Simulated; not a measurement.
Born–Oppenheimer molecular dynamics of BClFH₄N (8 atoms, charge 0, multiplicity 1). It starts at the highest image of a converged band, a first-order saddle point between two minima.

All numbers below come from RHF/def2-SVP.

| Quantity | Value |
| --- | --- |
| ensemble | NVE (velocity Verlet) |
| time step | 0.5 fs |
| steps asked | 200 |
| starting velocities drawn for | 300 K |
| seed | 11697 |

Frames 2.5 fs apart, positions in Å, forces in eV/Å.

Velocities at 60 fs (Å/ps):

```
B 20.20 -10.68 -13.79
Cl -6.38 2.59 -1.73
H 29.48 -0.47 -35.08
F -2.39 5.99 15.30
N 1.70 -4.49 -0.47
H 0.04 -18.36 0.82
H -0.22 -20.91 -16.18
H -0.23 12.48 -22.76
```

```xyz
8
Properties=species:S:1:pos:R:3:forces:R:3 time_fs=60 energy_less_start_eV=-0.746 T=1262
B 0.011 -0.239 0.514 2.60 -0.47 0.61
Cl -0.349 0.340 2.118 -0.29 0.85 2.62
H 1.087 0.122 0.078 -0.13 -0.12 -0.05
F -1.010 -0.117 -0.274 -2.32 0.12 -2.46
N 0.191 -1.963 0.589 0.09 -2.21 -0.90
H -0.655 -2.296 0.089 1.19 0.34 0.29
H 1.015 -2.079 -0.017 -0.99 -0.26 0.28
H 0.321 -2.667 1.347 -0.16 1.74 -0.40
8
Properties=species:S:1:pos:R:3:forces:R:3 time_fs=62.5 energy_less_start_eV=-0.794 T=1324
B 0.068 -0.267 0.482 1.38 0.23 1.02
Cl -0.365 0.347 2.115 0.45 0.40 1.68
H 1.149 0.114 -0.006 -0.74 -0.39 0.37
F -1.019 -0.102 -0.240 -1.36 -0.14 -2.33
N 0.195 -1.978 0.584 0.24 0.51 -3.51
H -0.624 -2.330 0.099 0.12 0.27 -0.04
H 0.984 -2.137 -0.045 -0.49 -0.18 0.25
H 0.321 -2.607 1.306 0.40 -0.68 2.56
8
Properties=species:S:1:pos:R:3:forces:R:3 time_fs=65 energy_less_start_eV=-0.813 T=1346
B 0.132 -0.293 0.455 -1.23 0.51 1.07
Cl -0.381 0.355 2.116 1.11 -0.01 1.02
H 1.171 0.084 -0.071 -0.39 -0.27 0.39
F -1.032 -0.087 -0.213 0.12 -0.48 -1.90
N 0.201 -1.991 0.566 0.77 0.27 -0.08
H -0.590 -2.350 0.106 -1.52 -0.23 -0.39
H 0.930 -2.209 -0.064 1.10 -0.46 -0.49
H 0.340 -2.562 1.387 0.03 0.67 0.38
8
Properties=species:S:1:pos:R:3:forces:R:3 time_fs=67.5 energy_less_start_eV=-0.595 T=1067
B 0.190 -0.316 0.434 -3.86 0.43 1.19
Cl -0.394 0.363 2.118 1.62 -0.33 0.62
H 1.173 0.040 -0.114 0.49 0.14 0.07
F -1.046 -0.074 -0.192 1.34 -0.77 -1.63
N 0.210 -2.004 0.546 0.55 -1.16 0.70
H -0.628 -2.377 0.099 -0.04 0.45 0.75
H 0.928 -2.305 -0.102 0.30 -0.13 0.50
H 0.361 -2.484 1.492 -0.40 1.38 -2.20
8
Properties=species:S:1:pos:R:3:forces:R:3 time_fs=70 energy_less_start_eV=-0.450 T=880
B 0.226 -0.337 0.420 -4.80 0.58 0.85
Cl -0.405 0.370 2.121 1.95 -0.60 0.38
H 1.200 0.002 -0.150 0.51 0.28 0.13
F -1.055 -0.064 -0.176 2.05 -1.00 -1.54
N 0.221 -2.021 0.529 0.14 -0.31 -1.56
H -0.673 -2.381 0.131 0.93 0.70 1.02
H 0.944 -2.407 -0.111 -0.65 0.41 1.23
H 0.361 -2.334 1.487 -0.13 -0.06 -0.51
8
Properties=species:S:1:pos:R:3:forces:R:3 time_fs=72.5 energy_less_start_eV=-0.314 T=705
B 0.237 -0.355 0.410 -3.99 1.12 -0.02
Cl -0.412 0.377 2.125 2.10 -0.83 0.25
H 1.252 -0.020 -0.177 -0.43 0.10 0.64
F -1.058 -0.056 -0.166 2.31 -1.15 -1.57
N 0.233 -2.039 0.505 -0.07 1.84 -1.30
H -0.674 -2.348 0.219 -0.46 -0.10 0.01
H 0.930 -2.490 -0.058 0.24 -0.06 0.11
H 0.355 -2.185 1.459 0.30 -0.92 1.86
8
Properties=species:S:1:pos:R:3:forces:R:3 time_fs=75 energy_less_start_eV=-0.181 T=533
B 0.225 -0.366 0.401 -2.86 1.43 -0.43
Cl -0.416 0.381 2.130 2.07 -0.96 0.24
H 1.281 -0.035 -0.166 -0.94 0.08 0.80
F -1.053 -0.052 -0.160 2.11 -1.19 -1.70
N 0.244 -2.049 0.478 -0.49 2.38 3.34
H -0.697 -2.319 0.310 -0.60 -0.56 -0.51
H 0.929 -2.578 0.004 0.61 -0.45 -0.61
H 0.362 -2.085 1.508 0.10 -0.72 -1.13
8
Properties=species:S:1:pos:R:3:forces:R:3 time_fs=77.5 energy_less_start_eV=-0.131 T=470
B 0.198 -0.370 0.389 -2.03 1.35 0.01
Cl -0.416 0.385 2.135 1.90 -1.02 0.29
H 1.259 -0.044 -0.111 -0.53 0.32 0.39
F -1.042 -0.052 -0.159 1.36 -1.06 -2.01
N 0.253 -2.050 0.463 -1.18 0.51 3.13
H -0.744 -2.319 0.373 1.34 -0.28 -0.49
H 0.952 -2.682 0.039 -1.00 0.97 0.15
H 0.378 -2.030 1.506 0.13 -0.78 -1.46
8
Properties=species:S:1:pos:R:3:forces:R:3 time_fs=80 energy_less_start_eV=-0.210 T=570
B 0.159 -0.367 0.378 -1.13 1.05 1.07
Cl -0.413 0.386 2.140 1.64 -1.05 0.33
H 1.207 -0.033 -0.033 0.40 0.59 -0.23
F -1.027 -0.056 -0.166 -0.02 -0.76 -2.57
N 0.258 -2.049 0.461 -1.37 -0.09 0.51
H -0.724 -2.339 0.406 0.79 -0.35 -0.52
H 0.926 -2.734 0.076 -0.79 1.19 -0.18
H 0.402 -2.020 1.435 0.48 -0.58 1.59
8
Properties=species:S:1:pos:R:3:forces:R:3 time_fs=82.5 energy_less_start_eV=-0.261 T=636
B 0.114 -0.357 0.372 1.09 0.73 2.15
Cl -0.407 0.386 2.146 1.29 -1.04 0.36
H 1.176 0.010 0.034 0.46 0.44 -0.44
F -1.012 -0.061 -0.180 -1.96 -0.27 -3.35
N 0.256 -2.047 0.463 -0.85 1.43 1.92
H -0.666 -2.381 0.410 -1.34 -0.68 -0.29
H 0.862 -2.726 0.097 1.16 -0.29 -1.39
H 0.453 -2.045 1.438 0.15 -0.32 1.03
8
Properties=species:S:1:pos:R:3:forces:R:3 time_fs=85 energy_less_start_eV=-0.356 T=759
B 0.076 -0.343 0.379 3.51 0.61 2.83
Cl -0.399 0.384 2.153 0.95 -0.99 0.33
H 1.167 0.078 0.075 -0.26 -0.10 -0.33
F -1.003 -0.068 -0.205 -3.48 0.16 -3.91
N 0.251 -2.040 0.473 -0.65 -0.42 3.31
H -0.669 -2.457 0.398 -0.10 0.20 0.19
H 0.853 -2.720 0.045 0.67 0.69 -0.83
H 0.509 -2.088 1.494 -0.63 -0.15 -1.59
8
Properties=species:S:1:pos:R:3:forces:R:3 time_fs=87.5 energy_less_start_eV=-0.587 T=1057
B 0.056 -0.326 0.401 3.32 0.68 2.57
Cl -0.390 0.380 2.160 0.66 -0.95 0.20
H 1.146 0.140 0.097 -0.45 -0.48 -0.26
F -1.004 -0.073 -0.242 -3.10 0.12 -3.40
N 0.243 -2.035 0.495 -0.51 -2.18 0.49
H -0.679 -2.521 0.396 1.12 1.03 0.42
H 0.880 -2.673 -0.052 -0.71 1.95 0.57
H 0.533 -2.142 1.473 -0.33 -0.17 -0.58
```

Of the whole run (100 fs, mean temperature of the second half 1061 K): The conserved energy stayed within 0.21 meV per atom of its start (net change -0.023 meV per atom), so the integration is sound. The kinetic energy rose, since the run started high on the potential surface and went downhill. A run of 0.1 ps of so small a system gives no equilibrium averages. The orbitals stay closed-shell, which can raise the energy where a bond breaks towards radicals; this wasn't checked here.

Time of the run: 4 min on 1 thread of Arm Neoverse V1, with other jobs on the host, peak memory 0.13 GiB.
